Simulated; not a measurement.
Neutral roentgenium, configuration [Rn] 5f14 6d10 7s1 (a chosen configuration; the ground configuration is not known).

Calculated with a radial shooting solver on a logarithmic mesh with Libxc functionals: Dirac Kohn-Sham, exchange-only B88, spin-unpolarised, spherical densities, finite nucleus; Fermi nuclear charge, rms radius 6.05 fm (estimated from 0.836 A^(1/3) + 0.57 fm).

Energy parts (hartree):
| part | energy |
|---|---|
| total | -46192.9309 |
| kinetic | 65261.8289 |
| electron-nucleus | -127313.7765 |
| Hartree | 16544.8728 |
| exchange | -685.8562 |

Orbitals (lengths in bohr, moments of r in powers of bohr; r(max) is where P^2 peaks):
| orbital | occ. | eigenvalue (hartree) | <1/r> | <r> | <r^2> | r(max) |
|---|---|---|---|---|---|---|
| 1s1/2 | 2 | -6861.986 | 181.6 | 0.009997 | 0.0001456 | 0.005412 |
| 2s1/2 | 2 | -1387.548 | 48.51 | 0.04099 | 0.002070 | 0.03526 |
| 2p1/2 | 2 | -1352.302 | 49.16 | 0.03187 | 0.001336 | 0.02311 |
| 2p3/2 | 4 | -973.7455 | 28.44 | 0.04508 | 0.002484 | 0.03495 |
| 3s1/2 | 2 | -370.4032 | 17.03 | 0.1085 | 0.01367 | 0.1014 |
| 3p1/2 | 2 | -352.9405 | 17.09 | 0.1003 | 0.01193 | 0.09223 |
| 3p3/2 | 4 | -261.6491 | 11.58 | 0.1239 | 0.01790 | 0.1152 |
| 3d3/2 | 4 | -233.9830 | 11.48 | 0.1056 | 0.01311 | 0.08711 |
| 3d5/2 | 6 | -218.1968 | 10.64 | 0.1120 | 0.01463 | 0.09275 |
| 4s1/2 | 2 | -104.8949 | 7.246 | 0.2330 | 0.06154 | 0.2246 |
| 4p1/2 | 2 | -96.32878 | 7.177 | 0.2284 | 0.05968 | 0.2188 |
| 4p3/2 | 4 | -70.43373 | 5.302 | 0.2715 | 0.08384 | 0.2609 |
| 4d3/2 | 4 | -57.02606 | 5.135 | 0.2630 | 0.07972 | 0.2469 |
| 4d5/2 | 6 | -52.80144 | 4.836 | 0.2745 | 0.08662 | 0.2578 |
| 4f5/2 | 6 | -35.19245 | 4.622 | 0.2540 | 0.07447 | 0.2110 |
| 4f7/2 | 8 | -33.95489 | 4.510 | 0.2593 | 0.07750 | 0.2156 |
| 5s1/2 | 2 | -26.67911 | 3.342 | 0.4621 | 0.2391 | 0.4482 |
| 5p1/2 | 2 | -22.86510 | 3.242 | 0.4698 | 0.2483 | 0.4524 |
| 5p3/2 | 4 | -15.51490 | 2.514 | 0.5552 | 0.3461 | 0.5320 |
| 5d3/2 | 4 | -9.94095 | 2.309 | 0.5888 | 0.3930 | 0.5507 |
| 5d5/2 | 6 | -8.89476 | 2.186 | 0.6147 | 0.4281 | 0.5734 |
| 5f5/2 | 6 | -2.36691 | 1.801 | 0.7235 | 0.6105 | 0.6212 |
| 5f7/2 | 8 | -2.15288 | 1.753 | 0.7414 | 0.6415 | 0.6339 |
| 6s1/2 | 2 | -4.54852 | 1.470 | 0.9544 | 1.015 | 0.8943 |
| 6p1/2 | 2 | -3.20174 | 1.356 | 1.023 | 1.172 | 0.9410 |
| 6p3/2 | 4 | -1.73337 | 1.037 | 1.267 | 1.802 | 1.139 |
| 6d3/2 | 4 | -0.26537 | 0.7408 | 1.771 | 3.702 | 1.397 |
| 6d5/2 | 6 | -0.16609 | 0.6696 | 1.966 | 4.644 | 1.494 |
| 7s1/2 | 1 | -0.27838 | 0.4927 | 2.607 | 7.773 | 2.168 |
| 7p1/2 | 0 | -0.06405 | 0.3455 | 3.769 | 17.16 | 2.752 |

The highest occupied level is 6d5/2 at -4.519 eV. Summed over all electrons, <r^2> = 80.09 bohr^2, which gives a Langevin (diamagnetic) susceptibility term of -63.4 x 10^-6 cm^3/mol. The electron density at the nucleus is 3.199e+07 e/bohr^3. The density falls to 0.001 e/bohr^3 at r = 4.42 bohr.

Cost: the calculation behind this took 0.22 s (wall time) on one thread (processor not recorded).
